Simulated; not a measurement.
Am2+, configuration [Rn] 5f6 7d1 (not the ground configuration). Calculated with a radial shooting solver on a logarithmic mesh with Libxc functionals: Dirac Kohn-Sham, PBE, spin-unpolarised, spherical densities, finite nucleus; open shells fill j = l - 1/2 first; Fermi nuclear charge, rms radius 5.9048 fm.

Normalised radial functions P(r) = r R(r) (large component), r in bohr:

r,5d5/2,6p3/2,7d3/2
0.003313,0.0005,0.0116,0.0002
0.0046,0.0013,0.0202,0.0003
0.006436,0.0033,0.0346,0.0007
0.008935,0.0080,0.0564,0.0016
0.0125,0.0192,0.0881,0.0035
0.0175,0.0439,0.1268,0.0073
0.02429,0.0929,0.1596,0.0146
0.03399,0.1837,0.1615,0.0274
0.04718,0.3174,0.0971,0.0451
0.06602,0.4631,-0.0492,0.0626
0.09239,0.4958,-0.2028,0.0624
0.1282,0.2513,-0.1938,0.0247
0.1795,-0.2907,0.0666,-0.0477
0.2491,-0.7065,0.3131,-0.0921
0.3486,-0.4251,0.1318,-0.0359
0.4878,0.5221,-0.3547,0.0922
0.6772,1.2291,-0.4056,0.1379
0.9476,1.1055,0.2157,0.0095
1.315,0.5493,0.8096,-0.1847
1.841,0.1486,0.8331,-0.2647
2.555,0.0209,0.4607,-0.1217
3.576,0.0011,0.1364,0.1933
5.004,0.0000,0.0192,0.4641
6.946,0.0000,0.0011,0.4299
9.72,0.0000,0.0000,0.1700
13.49,0.0000,0.0000,0.0267
18.88,0.0000,0.0000,0.0012

5d5/2: eigenvalue -128.85 eV, 2 radial nodes at r = 0.152, 0.411 bohr, <r> = 0.836 bohr, 90 % of the charge inside 1.22 bohr. 6p3/2: eigenvalue -40.623 eV, 4 radial nodes at r = 0.0598, 0.168, 0.383, 0.861 bohr, <r> = 1.75 bohr, 90 % of the charge inside 2.52 bohr. 7d3/2: eigenvalue -7.654 eV, 4 radial nodes at r = 0.145, 0.385, 0.963, 2.94 bohr, <r> = 5.98 bohr, 90 % of the charge inside 8.38 bohr.

Run time: the run behind this took 0.28 s of wall time on one thread (processor not recorded).
